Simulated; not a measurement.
Results of a calculation; reference values are marked as such.
Species: the rubidium ion Rb+. Configuration: [Kr].

Level of theory: Dirac Kohn-Sham, exchange-only LDA, spin-unpolarised, spherical densities, finite nucleus; Fermi nuclear charge, rms radius 4.2036 fm (a radial shooting solver on a logarithmic mesh with Libxc functionals).

Energy parts (hartree):
| part | energy |
|---|---|
| total | -2974.38373 |
| kinetic | 3060.50738 |
| electron-nucleus | -7183.74891 |
| Hartree | 1242.55578 |
| exchange | -93.69798 |

Orbitals (lengths in bohr, moments of r in powers of bohr; r(90%) holds 90 % of the orbital's charge):
| orbital | occ. | eigenvalue (hartree) | r(90%) | <r^4> | <r^2> | small-component weight |
|---|---|---|---|---|---|---|
| 1s1/2 | 2 | -551.4998 | 0.0722 | 0.00001240 | 0.002192 | 1.80e-02 |
| 2s1/2 | 2 | -73.79462 | 0.275 | 0.002410 | 0.03733 | 3.60e-03 |
| 2p1/2 | 2 | -67.00039 | 0.249 | 0.001637 | 0.02850 | 3.60e-03 |
| 2p3/2 | 4 | -64.77125 | 0.255 | 0.001787 | 0.02992 | 3.51e-03 |
| 3s1/2 | 2 | -11.05442 | 0.761 | 0.1430 | 0.3009 | 8.95e-04 |
| 3p1/2 | 2 | -8.62030 | 0.781 | 0.1585 | 0.3074 | 8.44e-04 |
| 3p3/2 | 4 | -8.28478 | 0.797 | 0.1716 | 0.3200 | 8.19e-04 |
| 3d3/2 | 4 | -4.00818 | 0.855 | 0.2365 | 0.3367 | 7.02e-04 |
| 3d5/2 | 6 | -3.95122 | 0.861 | 0.2432 | 0.3415 | 6.94e-04 |
| 4s1/2 | 2 | -1.33299 | 2.15 | 9.241 | 2.416 | 1.57e-04 |
| 4p1/2 | 2 | -0.77055 | 2.58 | 19.08 | 3.350 | 1.17e-04 |
| 4p3/2 | 4 | -0.73758 | 2.64 | 20.94 | 3.507 | 1.12e-04 |
| 5s1/2 | 0 | -0.19860 | 6.57 | 792.4 | 22.41 | 1.97e-05 |
| 5p1/2 | 0 | -0.11756 | 8.98 | 2736 | 40.99 | 1.14e-05 |
| 5p3/2 | 0 | -0.11508 | 9.15 | 2949 | 42.61 | 1.11e-05 |
| 4d3/2 | 0 | -0.10987 | 6.91 | 1001 | 21.12 | 2.28e-05 |
| 4d5/2 | 0 | -0.10896 | 6.97 | 1036 | 21.50 | 2.23e-05 |
| 4f5/2 | 0 | -0.03163 | 25.5 | 175300 | 343.2 | 8.97e-07 |
| 4f7/2 | 0 | -0.03163 | 25.5 | 175300 | 343.2 | 8.97e-07 |

The highest occupied level is 4p3/2 at -20.071 eV. The density falls to 0.001 e/bohr^3 at r = 3.66 bohr. For comparison, the ionisation energy in NIST's Atomic Spectra Database is 27.290 eV (measured). In exact Kohn-Sham theory the highest level is minus the ionisation energy, but local and semilocal functionals leave it too shallow, through self-interaction and a potential that decays too fast; potentials with the right tail come closer. Summed over all electrons, <r^2> = 31.71 bohr^2, which gives a Langevin (diamagnetic) susceptibility term of -25.1 x 10^-6 cm^3/mol.

Timing: the calculation behind this needed 0.12 s of wall time on one thread (processor not recorded).
